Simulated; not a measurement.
Calculated with an electronic-structure code (gas phase, PBE0-D4/def2-TZVP geometries, no zero-point term in ΔE). CCSD(T)/CBS is the MP2 limit (def2-TZVPP, def2-QZVPP) plus CCSD(T) − MP2 in def2-TZVPP, frozen cores. Double bonds are as drawn, so ΔE can hold a change between cis and trans. For Br outer-core shells are correlated without core-valence functions, which leaves a few kJ/mol of doubt a bond. Scalar relativity is left out up to krypton. One conformer a species, not always the lowest.

Consider the substitution at a C–Si bond: `O[SiH2]/C=C/F` + HBr → `F/C=C/Br` + silanol.

| species | CCSD(T)/CBS(def2) energy (Eh) |
| --- | --- |
| `O[SiH2]/C=C/F` | -543.17774 |
| HBr | -2573.91920 |
| `F/C=C/Br` | -2750.37557 |
| `O[SiH3]` | -366.69042 |

Work out ΔE.

ΔE = (-2750.37557) + (-366.69042) − (-543.17774) − (-2573.91920) = 0.03095 Eh = +81.3 kJ/mol.

Largest T1 diagnostic among the species: 0.012.

From PBE to PBE0 (25 % exact exchange), in def2-TZVPP and without D4, ΔE moves by +4.3 kJ/mol. The D4 term adds +3.4 kJ/mol with B3LYP and +2.1 kJ/mol with PBE0; it sums over pairs of atoms, weighted by their polarisabilities, and B3LYP, whose exchange is more repulsive, gets the larger term.

B3LYP here is the variant with VWN-RPA as its local correlation; programs differ in this.

Wall times of runs on species here (2 to 10 atoms): PBE0-D4/def2-TZVPP single point (4 runs), 0.5 to 3.6 s each; PBE0-D4/def2-TZVP vibrational analysis (4 runs), 3.5 s to 1.7 min each. They ran on 2 to 4 threads of various AMD EPYC and Arm Neoverse processors (where recorded). Some hosts were shared, so the times are rough. The program was a development build.
